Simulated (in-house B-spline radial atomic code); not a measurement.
Rf⁹⁶⁺: [He] 2s2 2p4

Level of theory: Dirac-Kohn-Sham BLYP, spherical fractional occupations, Fermi nucleus of rms radius 5.95324 fm; calculated with a radial B-spline atomic code at the basis-set limit.

Screening seen three ways: the hydrogenic charge with the same mean radius, Z_r = [3n² - l(l+1)]/(2<r>), the one with the same energy, Z_e = n√(-2ε), and Slater's rules. Values are occupation-weighted means over j. An effective charge above Z reflects the relativistic contraction of the inner shells.

```
shell  electrons   ε (eV)  <r> (bohr)     Z_r     Z_e  Slater
   1s          2  -169590     0.01122  133.63  111.64  103.70
   2s          2   -42121     0.04534  132.32  111.28  100.55
   2p          4   -36477     0.04339  115.24  103.56  100.55
```

The least bound orbital is 2p3/2 at -33950 eV, and it is also the most diffuse (<r> = 0.0472 bohr).

Spin-orbit splittings of the orbital energies (j = l + 1/2 above j = l - 1/2 when positive): 2p 7573 eV.

For the 1s electron the small component carries 17.1 % of the norm, the zero-frequency Breit interaction raises the level by 678.2 eV, self-energy by 592.2 eV, and vacuum polarisation lowers it by 180.5 eV.

The calculation behind this took 0.38 s (wall time) on one thread (processor not recorded).
